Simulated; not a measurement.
Effect of the nuclear size on neutral meitnerium, [Rn] 5f14 6d7 7s2. Method: Dirac Kohn-Sham, relativistic LDA (MacDonald-Vosko exchange, VWN5 correlation), spin-unpolarised, spherical densities, finite nucleus; open shells fill j = l - 1/2 first; Fermi nuclear charge, rms radius 6.02 fm; computed with a radial shooting solver on a logarithmic mesh with Libxc functionals. The rms radius is varied about that value; shifts are against it.

rms radius (fm)  total energy shift (eV)  density at nucleus (e/bohr^3)  1s1/2 shift (meV)  2s1/2 shift (meV)  6s1/2 shift (meV)  6p1/2 shift (meV)  7s1/2 shift (meV)  6d5/2 shift (meV)  7p1/2 (empty) shift (meV)
5.2972                              -438                      2.919e+07            -158000             -32300               -147              -13.9              -13.5               6.13                       1.19
5.4538                              -344                      2.847e+07            -124000             -25300               -115              -10.9              -10.6               4.81                      0.937
6.0196                                 0                      2.615e+07              0.000              0.000              0.000              0.000              0.000              0.000                      0.000
6.453                                267                      2.463e+07              95900              19600               89.2               8.52               8.17              -3.73                     -0.724
6.8985                               544                      2.325e+07             196000              40000                182               17.4               16.6              -7.60                      -1.47

Slopes of the eigenvalues against <r^2> in GHz/fm^2, as finite differences over the two radii next to the reference (eigenvalue slopes, not the field-shift constants of lines): 1s1/2 4460000, 2s1/2 914000, 6s1/2 4150, 6p1/2 395, 7s1/2 381, 6d5/2 -174, 7p1/2 (empty) -33.8.

Cost: 5 timed runs behind this needed 0.43 to 0.55 s of wall time each (median 0.54 s), on one thread (processor not recorded).
